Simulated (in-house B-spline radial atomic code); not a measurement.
RPA and G0W0 for Lr III (Lr2+), [Rn] 5f14 7s1, highest spin, as one setting changes: the share of exact exchange in the PBE hybrid start. A dash marks a level of low quasi-particle weight. Computed with an all-electron radial atomic-structure program (B-spline basis): all electrons, scalar-relativistic (spin-free one-electron X2C), finite nucleus, each spin shell either full or empty, empty states to l = 9 with an (l + 1/2)⁻⁴ tail; G0W0 by contour deformation at full frequency.

Without the two-electron picture change, the correlation of inner shells comes somewhat too large for so heavy an element.

RPA overbinds a lone outer s electron by self-correlation, and G0W0 tends to as well.

```
share of exact exchange in the PBE hybrid start  mean-field level (eV)  G0W0 level (eV)  RPA correlation (Eh)
                                              0                -18.533    7s up -22.261               -9.9144
                                            0.1                -18.794    7s up -22.212                -9.846
                                            0.2                -19.055    7s up -22.164               -9.7799
                                            0.3                -19.314    7s up -22.116               -9.7158
                                            0.4                      ?                ?                     ?
                                            0.5                -19.829    7s up -22.022               -9.5928
                                            0.6                -20.085    7s up -21.977               -9.5337
                                            0.7                      ?                ?                     ?
                                            0.8                -20.592    7s up -21.889               -9.4196
                                            0.9                -20.843    7s up -21.846               -9.3646
                                              1                -21.093    7s up -21.803               -9.3107
```

What belongs in the row for 0.4?

mean-field level (eV): -19.572; G0W0 level (eV): 7s up -22.069; RPA correlation (Eh): -9.6535.

What belongs in the row for 0.7?

mean-field level (eV): -20.339; G0W0 level (eV): 7s up -21.932; RPA correlation (Eh): -9.476.

Cost: 11 timed runs behind this needed 19 to 25 s of wall time each (median 23 s), on one thread (processor not recorded).
